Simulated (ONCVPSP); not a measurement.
What one change does to a pseudopotential (neptunium, ONCV)

neptunium, optimised norm-conserving Vanderbilt (ONCV), made with ONCVPSP 4.0.1 (PBE, scalar-relativistic). Core [Xe] 4f14 5d10, reference 5f4 6s2 6p6 6d1 7s1 (charge +1). Waves: 6s+7s: rc 2.75 bohr, ncon 3, nbas 8, qcut 5.3 1/bohr, 2 projectors; 6p: rc 2.15 bohr, ncon 4, nbas 7, qcut 5.9 1/bohr, 2 projectors, debl 1.3 Ha; 6d: rc 3.60 bohr, ncon 4, nbas 8, qcut 4.7 1/bohr, 2 projectors, debl 0.4 Ha; 5f: rc 1.20 bohr, ncon 3, nbas 6, qcut 8.2 1/bohr, 2 projectors, debl 1.1 Ha. Local part: polynomial inside 0.75 bohr (lpopt 2, dvloc0 0 Ha). Core correction: Teter function fitted to the true core (icmod 2), fcfact 0.4.

Change: d: debl 4.95.

Cutoffs: the cutoffs (Ha) at which the residual kinetic energy of the hardest occupied pseudo-wave falls to 1 and 0.1 mHa per electron; they do not see the model core or the augmentation charge, which bear on the density cutoff. Errors are all-electron minus pseudo energies relative to the spin-unpolarised reference configuration.

What does the change do?

Both files keep a bound ghost (d, p, s); of the 4 tests that both files solve, the error grows in 2 and shrinks in 0 by more than 15 % and 0.3 meV (median size 5.4 → 13.4 meV).

```tsv
quantity	base	changed
bound ghosts	s, p, d	s, p, d
GHOST(+) flags under 300 eV	none	d at 114.0 eV
error for 5f4 6s2 6p6 6d1 7s2, meV [ΔE -6.82 eV]	+3.2	-2.8
error for 5f4 6s2 6p6 6d1 7s0, meV [ΔE 12.25 eV]	-7.6	-20
error for 5f4 6s2 6p6 6d0 7s0, meV [ΔE 30.60 eV]	-15	-15
error for 5f4 6s2 6p6 6d1.5 7s1.5, meV [ΔE -5.78 eV]	+2.5	-12
s: phases at 2.79 bohr within 0.05 rad from the reference energy up to (Ha; the scan ends near 5)	1.9	1.9
p: phases at 2.19 bohr within 0.05 rad from the reference energy up to (Ha; the scan ends near 5)	to the end of the scan	to the end of the scan
d: phases at 3.66 bohr within 0.05 rad from the reference energy up to (Ha; the scan ends near 5)	2.6	n/a
f: phases at 1.22 bohr within 0.05 rad from the reference energy up to (Ha; the scan ends near 5)	to the end of the scan	to the end of the scan
rms error of d²Exc/dni dnj with the model core, mHa	1.40	1.40
```

 A true bound ghost makes a file unfit for plane-wave use even where its test errors are small: the radial tests pick states by their node count and pass the ghost by.

The phases are scanned on a grid, which can step over a narrow ghost, so a range of agreement may be shorter than given.

Time and hardware: of two timed runs behind this, the shorter took 7.6 s of wall time and the longer 7.9 s, on one thread (processor not recorded).
